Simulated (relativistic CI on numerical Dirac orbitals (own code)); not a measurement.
## Es2+: computed level list

These numbers are calculated, not measured: Dirac-Coulomb-Breit CI, orbitals from a KLI potential per configuration, model QED (radiative potential, 1s self-energy scaled to tabulated hydrogen-like ionisation energies), valence Slater integrals scaled by 0.85 (own radial code, finite nucleus).

Configurations in the expansion (outside the closed core [Rn]): 5f¹¹.

The lowest level is 5f¹¹ ⁴I°15/2, with 91 % of that term; Hund's rules for 5f¹¹ give ⁴I° with J = 15/2, in agreement.

| No. | Configuration | Term | J | E (cm⁻¹) | % | Landé g | Lifetime (s) |
| --- | --- | --- | --- | --- | --- | --- | --- |
| 1 | 5f¹¹ | ⁴I° | 15/2 | 0.0 | 91 | 1.187 |  |
| 2 | 5f¹¹ | ²G° | 9/2 | 8721.2 | 40 | 1.136 |  |
| 3 | 5f¹¹ | ²H° | 11/2 | 10226.8 | 53 | 1.088 | 9.62e+01 |
| 4 | 5f¹¹ | ⁴I° | 13/2 | 10732.4 | 97 | 1.102 | 2.33e-02 |
| 5 | 5f¹¹ | ²P° | 3/2 | 13629.0 | 34 | 1.295 |  |
| 6 | 5f¹¹ | ⁴I° | 9/2 | 17738.9 | 37 | 0.980 | 4.63e-02 |
| 7 | 5f¹¹ | ⁴I° | 11/2 | 19968.5 | 49 | 1.114 | 3.03e-02 |
| 8 | 5f¹¹ | ⁴F° | 5/2 | 20164.2 | 47 | 1.108 | 9.04e-01 |
| 9 | 5f¹¹ | ⁴F° | 7/2 | 20914.0 | 83 | 1.186 | 3.21e-02 |
| 10 | 5f¹¹ | ⁴S° | 3/2 | 22335.4 | 45 | 1.218 | 5.41e-02 |
| 11 | 5f¹¹ | ²K° | 15/2 | 24234.1 | 79 | 1.062 | 2.33e-02 |
| 12 | 5f¹¹ | ²G° | 7/2 | 24600.8 | 35 | 1.019 | 1.54e-01 |
| 13 | 5f¹¹ | ⁴G° | 9/2 | 25378.6 | 54 | 1.160 | 2.62e-02 |
| 14 | 5f¹¹ | ²H° | 11/2 | 27854.1 | 52 | 1.103 | 1.32e-02 |
| 15 | 5f¹¹ | ²D° | 5/2 | 29857.0 | 41 | 1.171 | 4.62e-02 |
| 16 | 5f¹¹ | ²P° | 1/2 | 29906.4 | 87 | 0.575 | 3.37e-02 |
| 17 | 5f¹¹ | ⁴I° | 9/2 | 30383.4 | 37 | 0.992 | 1.48e-02 |
| 18 | 5f¹¹ | ²K° | 13/2 | 30527.6 | 64 | 0.985 | 7.15e-02 |
| 19 | 5f¹¹ | ⁴F° | 3/2 | 31872.6 | 34 | 0.989 | 2.20e-02 |
| 20 | 5f¹¹ | ⁴G° | 5/2 | 32877.1 | 51 | 0.825 | 4.21e-02 |
| 21 | 5f¹¹ | ⁴D° | 7/2 | 34106.0 | 76 | 1.329 | 4.60e-02 |
| 22 | 5f¹¹ | ²I° | 11/2 | 34219.9 | 58 | 1.005 | 3.49e-02 |
| 23 | 5f¹¹ | ²L° | 17/2 | 35033.0 | 100 | 1.058 | 2.88e-01 |
| 24 | 5f¹¹ | ⁴G° | 7/2 | 36962.6 | 52 | 0.985 | 2.19e-02 |
| 25 | 5f¹¹ | ²D° | 5/2 | 37746.2 | 51 | 1.041 | 1.39e-02 |
| 26 | 5f¹¹ | ⁴D° | 3/2 | 40227.5 | 44 | 1.088 |  |
| 27 | 5f¹¹ | ²H° | 9/2 | 40855.5 | 77 | 0.952 |  |
| 28 | 5f¹¹ | ²I° | 13/2 | 41002.2 | 64 | 1.028 |  |
| 29 | 5f¹¹ | ²H° | 9/2 | 44439.5 | 56 | 0.956 |  |
| 30 | 5f¹¹ | ²D° | 3/2 | 44631.9 | 43 | 1.026 |  |
| 31 | 5f¹¹ | ²L° | 15/2 | 45612.5 | 87 | 0.957 |  |
| 32 | 5f¹¹ | ⁴D° | 5/2 | 47212.6 | 46 | 1.150 |  |
| 33 | 5f¹¹ | ⁴D° | 1/2 | 47407.9 | 87 | 0.087 |  |
| 34 | 5f¹¹ | ²H° | 11/2 | 48831.7 | 57 | 1.029 |  |
| 35 | 5f¹¹ | ²F° | 7/2 | 49258.6 | 64 | 1.134 |  |
| 36 | 5f¹¹ | ²G° | 7/2 | 53672.6 | 85 | 0.925 |  |
| 37 | 5f¹¹ | ²D° | 3/2 | 58297.5 | 64 | 0.913 |  |
| 38 | 5f¹¹ | ²F° | 5/2 | 61124.7 | 70 | 0.921 |  |
| 39 | 5f¹¹ | ²G° | 9/2 | 61622.1 | 88 | 1.090 |  |
| 40 | 5f¹¹ | ²F° | 5/2 | 75771.9 | 93 | 0.864 |  |
| 41 | 5f¹¹ | ²F° | 7/2 | 82009.7 | 93 | 1.132 |  |

Energies count from the lowest computed level; ° marks odd parity; lifetimes are radiative, by E1, M1, E2, M2 decay to levels of this space only; some are left blank where a channel outside the calculation adds to the decay or the decay crosses a small, uncertain gap.

The mean weight of the leading LS term, summed over parents, in these 41 levels is 63 %, and that of the leading jj configuration (from the same eigenvectors) 79 %, so jj coupling describes them better and the LS labels are nominal.

One configuration and one scale for all Slater integrals: terms of lower spin can come out thousands of cm⁻¹ low, and their order can be wrong.

LS names give the leading component of a level, which can be under half, so a name can repeat, a term be missing and a line seem to break the LS rules.

The calculation behind this took 0.16 s on one thread (processor not recorded).
